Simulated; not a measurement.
Someone proposes this structure and relaxes it. Al(OiPr)3, ligands placed rigidly round Al1: trigonal planar.

```xyz
34

Al    -0.1287     0.1418    -0.4302
O      1.5298     0.1418    -0.4302
C      2.7371    -0.1032     0.2309
C      2.4936    -0.7137     1.6060
C      3.5211     1.2053     0.3343
H      3.3092    -0.8158    -0.3843
H      1.9365    -0.0069     2.2175
H      3.4339    -0.9572     2.0944
H      1.8954    -1.6149     1.4975
H      3.6701     1.6236    -0.6585
H      2.9591     1.9204     0.9309
H      4.4906     1.0337     0.7966
O     -0.9579     1.5780    -0.4302
C     -1.9370     2.4173     0.1132
C     -3.1411     2.4559    -0.8261
C     -1.3440     3.8113     0.3183
H     -2.2603     2.0221     1.0869
H     -2.8481     2.8705    -1.7880
H     -3.9367     3.0623    -0.4010
H     -3.5086     1.4439    -0.9834
H     -0.4817     3.7479     0.9779
H     -1.0211     4.2206    -0.6360
H     -2.0827     4.4741     0.7613
O     -0.9560    -1.2911    -0.4302
C     -1.0599    -2.6319    -0.8070
C     -1.5661    -3.4430     0.3864
C      0.2817    -3.1600    -1.3037
H     -1.7960    -2.6983    -1.6226
H     -0.8580    -3.3636     1.2079
H     -1.6810    -4.4880     0.1118
H     -2.5259    -3.0539     0.7180
H      0.6309    -2.5355    -2.1215
H      1.0084    -3.1044    -0.4954
H      0.1936    -4.1894    -1.6415
```
Charge 0, spin multiplicity 1.

What does the optimisation end at, by PBE0/def2-SVP, restricted?

After 37 energy evaluations the energy has fallen by 34.93 kJ/mol and the intended bonds are there, in a shape that is trigonal planar. The end point (C1): minimum.

Final distances Al1–O2 1.696 Å, Al1–O13 1.696 Å, Al1–O24 1.695 Å; angles at Al1 120, 120, 120°.

On the way the run lingered on a plateau 12.97 kJ/mol above its end. Bonds are judged by distance (1.2 times the sum of covalent radii, 1.32 for bridging hydrogen, 1.5 where pieces are held stiffly; atoms across a flat four-ring of two O, N, S or halogen bridges, and doubly bridged s-block atoms, are not joined).
